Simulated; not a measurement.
Correlation energies from several functionals, in hartree. Species: Re [Xe] 4f14 5d5 6s2; Xe3+ [Kr] 4d10 5s2 5p3; Sr+ [Kr] 5s1; Tb4+ [Xe] 4f7; Ge3+ [Ar] 3d10 4s1. Method: non-relativistic Kohn-Sham, PBE, spin-polarised, spherical densities, point nucleus; computed with a radial shooting solver on a logarithmic mesh with Libxc functionals. Every spin shell is full or empty, so the densities are truly spherical. Functionals are evaluated on that one density, not self-consistently.

PW92: Re -7.6678; Xe3+ -5.0070; Sr+ -3.4029; Tb4+ -6.2281; Ge3+ -2.7115
Chachiyo: Re -7.5774; Xe3+ -4.9421; Sr+ -3.3552; Tb4+ -6.1462; Ge3+ -2.6722
PBE: Re -4.4751; Xe3+ -2.7869; Sr+ -1.8254; Tb4+ -3.5459; Ge3+ -1.4261
PBEsol: Re -5.0207; Xe3+ -3.1530; Sr+ -2.0856; Tb4+ -3.9917; Ge3+ -1.6314
P86: Re -5.0398; Xe3+ -3.1622; Sr+ -2.0802; Tb4+ -4.0029; Ge3+ -1.6166
PW91: Re -4.8066; Xe3+ -3.0163; Sr+ -1.9817; Tb4+ -3.8258; Ge3+ -1.5522
OP (B88): Re -3.8993; Xe3+ -2.5475; Sr+ -1.7459; Tb4+ -3.1736; Ge3+ -1.3925
TPSS: Re -4.4725; Xe3+ -2.7874; Sr+ -1.8270; Tb4+ -3.5471; Ge3+ -1.4277
revTPSS: Re -4.5136; Xe3+ -2.8184; Sr+ -1.8535; Tb4+ -3.5800; Ge3+ -1.4472
SCAN: Re -4.5381; Xe3+ -2.7831; Sr+ -1.8265; Tb4+ -3.5685; Ge3+ -1.4309
r2SCAN: Re -4.5552; Xe3+ -2.8008; Sr+ -1.8421; Tb4+ -3.5859; Ge3+ -1.4399
Tao-Mo: Re -4.3703; Xe3+ -2.6954; Sr+ -1.7465; Tb4+ -3.4516; Ge3+ -1.3625

Timing: 5 timed runs behind this took 0.18 to 0.32 s of wall time each (median 0.24 s), on one thread (processor not recorded).
